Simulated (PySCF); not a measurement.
Excited states between 380 and 750 nm. Vertical TDDFT excitations of isolated species (PySCF; the level stands beside each; core orbitals frozen in the response), one conformer each, no solvent.

1. `[SiH3]Cc1ccoc1`
2. `[C@@H]1(/C=N\[H])CC(=S)CC1`
3. `N#C[Si]1(C=O)[SiH2]C[SiH2]1`
4. `S=CN(CC#CC)C`
5. `C1=C[SiH2]C(F)=C1C#C`
6. `C#C/C=C(/C#C)[SiH2]F`
7. `N#CC(C#N)=C(C#N)C#N`

For which of them does the calculation put a singlet between 380 and 750 nm?

2 and 3.

1. (CAM-B3LYP/def2-SVPD on a GFN2-xTB geometry) 204 nm (f 0.111); 199 nm (f 0.003); 184 nm (f 0.005); 183 nm (f 0.004); 174 nm (f 0.011).
2. (PBE0/def2-SVPD on a GFN2-xTB geometry) 506 nm (f 0.000); 280 nm (f 0.005); 240 nm (f 0.002); 233 nm (f 0.006); 225 nm (f 0.247). S1 lies in the visible range (380 to 750 nm), at 506 nm, dark in the vertical dipole picture (f under 0.0005); light of that wavelength is green, and its complementary colour is purple; a Tamm–Dancoff triplet lies at 622 nm, without intensity as long as spin–orbit coupling is left out.
3. (PBE0/def2-SVPD on a GFN2-xTB geometry) 405 nm (f 0.001); 274 nm (f 0.015); 248 nm (f 0.187); 245 nm (f 0.002); 235 nm (f 0.002). S1 lies in the visible range (380 to 750 nm), at 405 nm, f = 0.0008; light of that wavelength is violet, and its complementary colour is yellow-green; a Tamm–Dancoff triplet lies at 517 nm, without intensity as long as spin–orbit coupling is left out.
4. (PBE0/def2-SVPD on a GFN2-xTB geometry) 354 nm (f 0.000); 241 nm (f 0.245); 223 nm (f 0.043); 213 nm (f 0.001); 208 nm (f 0.029). No computed singlet lies in the visible range (380 to 750 nm); the lowest, at 354 nm, stands 0.24 eV above its violet end (3.26 eV); a Tamm–Dancoff triplet lies at 393 nm, without intensity as long as spin–orbit coupling is left out.
5. (wB97X-D/def2-SVPD on a GFN2-xTB geometry) 308 nm (f 0.042); 241 nm (f 0.000); 212 nm (f 0.001); 212 nm (f 0.180); 211 nm (f 0.001).
6. (wB97X-D/def2-SVPD on a GFN2-xTB geometry) 266 nm (f 0.409); 264 nm (f 0.047); 242 nm (f 0.005); 209 nm (f 0.005); 200 nm (f 0.003).
7. (CAM-B3LYP/def2-SVPD on a PBE0-D3(BJ)/def2-SVP geometry) 274 nm (f 0.414); 251 nm (f 0.000); 231 nm (f 0.000); 229 nm (f 0.000); 225 nm (f 0.000).

Wall times: TDDFT wB97X-D/def2-SVPD (2 runs, 13 atoms), 29 to 41 s each; TDDFT PBE0/def2-SVPD (3 runs, 15 to 17 atoms), 39 to 97 s each; TDDFT CAM-B3LYP/def2-SVPD (2 runs, 10 to 15 atoms), 44 s to 2.6 min each. They ran on one thread of various Arm Neoverse and Intel Xeon processors (where recorded). Each time covers all that its run computed. Some hosts were shared with other jobs.
